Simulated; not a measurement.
Polarisabilities and homonuclear dispersion coefficients (atomic units). Code: a radial shooting solver on a logarithmic mesh with Libxc functionals. Model: non-relativistic Kohn-Sham, LDA (Slater exchange, VWN5 correlation), spin-unpolarised, spherical densities, point nucleus. Response by self-consistent Sternheimer equations with the Hartree and adiabatic LDA kernel. For heavy and open-shell atoms this level of theory can miss by tens of per cent. "Uncoupled" leaves out the induced potential. Quadrupole and octupole values are given only where no p, d or f shell is open. The Sternheimer factor gamma scales a distant field gradient at the nucleus by 1 - gamma.

species	configuration	alpha1 (bohr^3)	alpha1, uncoupled	alpha2 (bohr^5)	alpha3 (bohr^7)	C6	C8	Sternheimer gamma	recommended alpha1
Ba2+	[Xe]	10.99	18.93	51.27	432.0	81.03	2021	-80.1	-
Md+	[Rn] 5f13 7s1	96.30	138.9	-	-	901.9	-	-	-
Hf2+	[Xe] 4f14 5d2	13.27	18.85	-	-	71.76	-	-	-
Co3+	[Ar] 3d6	1.882	2.333	-	-	4.559	-	-	-
Lu	[Xe] 4f14 5d1 6s2	138.6	286.0	-	-	1985	-	-	137 +/- 7

Recommended values: Schwerdtfeger and Nagle, table of static dipole polarisabilities (2023 update), measured or computed.

Beside tabulated values, note that relativity, absent from the non-relativistic runs, is large for the heavy elements, and spin-unpolarised runs miss the spin-polarisation part of the exchange energy of open shells.

Time and hardware: 5 timed runs behind this took 0.38 to 1.3 s of wall time each (median 0.96 s), on one thread (processor not recorded).
